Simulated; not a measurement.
Reactions of `[NH2][SnH]([OH])[F]`.

Calculated with an electronic-structure code (gas phase, PBE0-D4/def2-TZVP geometries, no zero-point term in ΔE). CCSD(T)/CBS is the MP2 limit (def2-TZVPP, def2-QZVPP) plus CCSD(T) − MP2 in def2-TZVPP, frozen cores. This one scheme is used for every species. Double bonds are as drawn, so ΔE can hold a change between cis and trans. Elements past krypton have def2 core potentials. For Br, Sc, Sn outer-core shells are correlated without core-valence functions, which leaves a few kJ/mol of doubt a bond. Scalar relativity is left out up to krypton. Each species was taken in one conformer, which may not be the lowest.

Order these by ΔE at CCSD(T)/CBS, lowest first. (Best estimate.)
A. `[NH2][SnH]([OH])[F]` + `C[SiH2][SiH2]Cl` → `[NH2][SnH2][OH]` + `C[SiH2][SiH](F)Cl`
B. `[NH2][SnH]([OH])[F]` + `CBCO` → `[CH3][SnH]([NH2])[F]` + `OBCO`
C. `[NH2][SnH]([OH])[F]` + `[OH][Al]([Cl])[Br]` → `[NH2][SnH]([F])[Cl]` + `[OH][Al]([OH])[Br]`
D. `[NH2][SnH]([OH])[F]` + `[NH2][Sc]([OH])[O][SiH3]` → `[NH2][SnH]([F])[O][SiH3]` + `[NH2][Sc]([OH])[OH]`
E. `[NH2][SnH]([OH])[F]` + `BC(C)F` → `[BH2][SnH]([OH])[F]` + `CC(N)F`
F. `[NH2][SnH]([OH])[F]` + `N/C=C(\N)C=O` → `[NH2][SnH]([OH])[CH]=O` + `N/C=C(\N)F`
G. `[NH2][SnH]([OH])[F]` + CH₃OH → `C[O][SnH]([NH2])[F]` + H₂O

B (-24.2 kcal/mol), A (-13.2 kcal/mol), C (-9.3 kcal/mol), G (+0.2 kcal/mol), D (+2.6 kcal/mol), E (+8.4 kcal/mol), F (+45.8 kcal/mol).

Largest T1 diagnostic: 0.016, for `[NH2][Sc]([OH])[OH]`.

Wall times of runs on species here: PBE0-D4/def2-TZVP vibrational analysis (18 runs), 0.8 s to 7.8 min each. They ran on 2 to 4 threads of various AMD EPYC, Arm Neoverse and Intel Xeon processors (where recorded), plus one NVIDIA H100 GPU for one of the runs. Some shared hosts and GPUs; development build.
